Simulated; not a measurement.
Results of a calculation; reference values are marked as such.
Ni8+, configuration [Ar] 3d2 (the NIST ground configuration). Level of theory: scalar-relativistic Kohn-Sham, SCAN, spin-polarised, spherical densities, finite nucleus; open shells are filled with parallel spins first; meta-GGA in the generalised Kohn-Sham scheme; Fermi nuclear charge, rms radius 3.7757 fm (a radial shooting solver on a logarithmic mesh with Libxc functionals).

Normalised radial functions P(r) = r R(r), r in bohr:

| r | 2p down | 3s down |
|---|---|---|
| 0.002958 | 0.0063 | 0.1063 |
| 0.003791 | 0.0100 | 0.1322 |
| 0.004897 | 0.0162 | 0.1645 |
| 0.006275 | 0.0256 | 0.2013 |
| 0.008042 | 0.0405 | 0.2434 |
| 0.01039 | 0.0647 | 0.2911 |
| 0.01331 | 0.1009 | 0.3387 |
| 0.0172 | 0.1582 | 0.3840 |
| 0.02204 | 0.2412 | 0.4156 |
| 0.02824 | 0.3616 | 0.4232 |
| 0.03648 | 0.5365 | 0.3895 |
| 0.04674 | 0.7637 | 0.2995 |
| 0.06038 | 1.0587 | 0.1338 |
| 0.07737 | 1.3888 | -0.0968 |
| 0.09915 | 1.7207 | -0.3677 |
| 0.1281 | 1.9939 | -0.6219 |
| 0.1641 | 2.1028 | -0.7394 |
| 0.212 | 1.9784 | -0.6165 |
| 0.2717 | 1.6213 | -0.2133 |
| 0.3482 | 1.1197 | 0.3971 |
| 0.4497 | 0.6118 | 1.0183 |
| 0.5763 | 0.2637 | 1.3436 |
| 0.7444 | 0.0790 | 1.2538 |
| 0.954 | 0.0162 | 0.8648 |
| 1.222 | 0.0020 | 0.4326 |
| 1.579 | 0.0001 | 0.1416 |
| 2.024 | 0.0000 | 0.0297 |
| 2.614 | 0.0000 | 0.0032 |
| 3.35 | 0.0000 | 0.0002 |
| 4.293 | 0.0000 | 0.0000 |

2p down: eigenvalue -1044.2 eV, 0 radial nodes, <r> = 0.215 bohr, 90 % of the charge inside 0.351 bohr. 3s down: eigenvalue -283.73 eV, 2 radial nodes at r = 0.0702, 0.298 bohr, <r> = 0.692 bohr, 90 % of the charge inside 1.02 bohr.

Empty levels of this run are not shown, since the potential may be unsettled where no density lies.

Run time: the run behind this took 0.15 s (wall time) on one thread (processor not recorded).
